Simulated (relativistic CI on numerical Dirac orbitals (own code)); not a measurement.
Bk⁶²⁺: computed level list

Method of calculation: Dirac-Coulomb-Breit CI, separate exchange-only KLI orbitals for each configuration, a model potential for QED, unscaled Slater integrals (own radial code, finite nucleus).

Configuration list (outside the closed core [Ar] 3d10): 4s²4p⁵, 4s²4p⁴4d, 4s4p⁶, 4s²4p⁴4f, 4s4p⁵4d, 4s4p⁵4f, 4s²4p³4d4f, 4s4p⁴4d², 4p⁶4d, 4p⁶4f, 4s4p⁴4f², 4p⁵4d4f, 4s²4p⁴5s, 4s²4p³4f5s, 4s²4p⁴5p, 4s4p⁴4d5s, 4p⁶5s, 4s²4p⁴5d, 4s4p⁵5s, 4s²4p⁴5f, 4s4p⁵5p, 4s²4p⁴5g, 4p⁵4f5s, 4s4p⁵5d, 4s²4p⁴6s, 4s4p⁵5f, 4s²4p⁴6p, 4s²4p³4d², 4s²4p²4d³, 4s²4p²4d²4f, 4s4p³4d³, 4s4p³4d²4f, 4s²4p²4d²5s, 4p⁵4d², 4p⁴4d³, 4p⁴4d²4f, 4p⁴4d²5s, 4p⁵4d5s, 4p⁴4d4f5s, 4p⁴4d5s², 4s²4p³5s², 4s²4p²4d5s², 4s²4p²4f5s², 4s4p³4d5s², 4s4p³4f5s². Double excitations out of closed p, d and f shells are left out; levels of such configurations are missing from the list, as are those of other unlisted configurations, and high levels can miss mixing partners. These lack a partner that the ground configuration has and come out too high: 4s²4p⁴5p, 4s²4p⁴5d, 4s4p⁵5s, 4s²4p⁴5f, 4s4p⁵5p.

The lowest level is 4s²4p⁵ ²P°3/2, with 99 % of that term; Hund's rules for 4s²4p⁵ give ²P° with J = 3/2, in agreement.

```tsv
No.	Configuration	Term	J	E (eV)	%	Next component (%)	Lifetime (s)	jj configuration (%)
1	4s²4p⁵	²P°	3/2	0.000	99			4p3/2^3 (99)
2	4s²4p⁴4d	⁴D	3/2	234.100	34	33 ²D	1.15e-10	4p3/2^2 4d3/2 (99)
3	4s²4p⁴4d	⁴D	5/2	239.151	35	26 ²F	5.40e-11	4p3/2^2 4d3/2 (98)
4	4s²4p⁴4d	⁴P	1/2	239.487	51	26 ²P	1.28e-11	4p3/2^2 4d3/2 (99)
5	4s²4p⁴4d	²F	7/2	241.237	37	29 ²G	7.16e-03	4p3/2^2 4d3/2 (99)
6	4s²4p⁴4d	²D	3/2	254.194	65	18 ⁴F	9.62e-11	4p3/2^2 4d3/2 (99)
7	4s²4p⁴4d	²F	7/2	316.390	49	41 ⁴D	3.55e-07	4p3/2^2 4d5/2 (99)
8	4s²4p⁴4d	⁴F	9/2	317.853	67	32 ²G	3.85e-07	4p3/2^2 4d5/2 (99)
9	4s²4p⁴4d	²P	1/2	324.159	60	22 ²S	2.68e-12	4p3/2^2 4d5/2 (98)
10	4s²4p⁴4d	²D	5/2	337.349	56	21 ⁴P	2.14e-09	4p3/2^2 4d5/2 (99)
11	4s²4p⁴4d	²P	3/2	345.485	42	33 ²D	6.39e-13	4p3/2^2 4d5/2 (98)
12	4s²4p⁴4d	²D	5/2	350.472	59	17 ⁴D	4.43e-13	4p3/2^2 4d5/2 (97)
13	4s²4p⁵	²P°	1/2	406.719	99	1 4s²4p³4d² ²P°	1.25e-09	4p1/2 4p3/2^4 (99)
14	4s²4p³4d²	⁴F°	3/2	478.681	28	25 ²D°	1.87e-11	4p3/2 4d3/2^2 (99)
15	4s²4p³4d²	⁴F°	5/2	483.996	23	23 ²F°	1.33e-11	4p3/2 4d3/2^2 (98)
16	4s²4p³4d²	⁴D°	1/2	484.033	47	27 ²P°	7.54e-12	4p3/2 4d3/2^2 (99)
17	4s²4p³4d²	²G°	7/2	485.316	25	21 ²F°	3.26e-11	4p3/2 4d3/2^2 (98)
18	4s²4p³4d²	²P°	3/2	499.372	22	19 ²D°	1.61e-11	4p3/2 4d3/2^2 (97)
19	4s²4p³4d²	⁴G°	9/2	559.933	32	17 ⁶F°	3.26e-11	4p3/2 4d3/2 4d5/2 (99)
20	4s²4p³4d²	²F°	7/2	562.200	22	19 ⁴F°	9.54e-12	4p3/2 4d3/2 4d5/2 (97)
21	4s²4p³4d²	⁴D°	5/2	568.636	26	22 ⁴P°	2.02e-11	4p3/2 4d3/2 4d5/2 (98)
22	4s²4p³4d²	²F°	5/2	569.668	25	16 ⁴D°	2.26e-12	4p3/2 4d3/2 4d5/2 (92)
23	4s²4p³4d²	⁴D°	3/2	569.783	33	17 ²D°	1.92e-12	4p3/2 4d3/2 4d5/2 (95)
24	4s²4p³4d²	⁴P°	1/2	569.848	42	22 ²S°	1.90e-12	4p3/2 4d3/2 4d5/2 (97)
25	4s²4p³4d²	²H°	11/2	571.119	40	32 ⁴G°	2.02e-10	4p3/2 4d3/2 4d5/2 (97)
26	4s²4p³4d²	²F°	7/2	573.093	30	26 ²G°	3.56e-12	4p3/2 4d3/2 4d5/2 (90)
27	4s²4p³4d²	²G°	9/2	577.964	26	18 ²H°	2.61e-12	4p3/2 4d3/2 4d5/2 (67)
28	4s²4p³4d²	²G°	7/2	581.615	18	17 ⁴F°	9.04e-13	4p3/2 4d3/2 4d5/2 (86)
29	4s4p⁶	²S	1/2	583.535	87	5 4s²4p⁴4d ⁴P	1.85e-13	4s (87)
30	4s²4p³4d²	²D°	5/2	584.497	23	22 ²F°	7.98e-13	4p3/2 4d3/2 4d5/2 (92)
```

Energies count from the lowest computed level; ° marks odd parity; lifetimes are radiative, by E1, M1, E2, M2, E3 decay to levels of this space only. Filled j subshells are mostly left out of the jj labels.

The mean weight of the leading LS term, summed over parents, in these 30 levels is 43 %, and that of the leading jj configuration (from the same eigenvectors) 96 %, so jj coupling describes them better and the LS labels are nominal.

At this charge energies of transitions that change n are usually good to better than 1 %, and those within a shell (Δn = 0) to a few per cent.

LS names give the leading component of a level, which can be under half, so a name can repeat, a term be missing and a line seem to break the LS rules.

The run behind this took 17 s of wall time on one thread of Intel Xeon Platinum 8488C (Sapphire Rapids). The host was shared, so the time is rough.
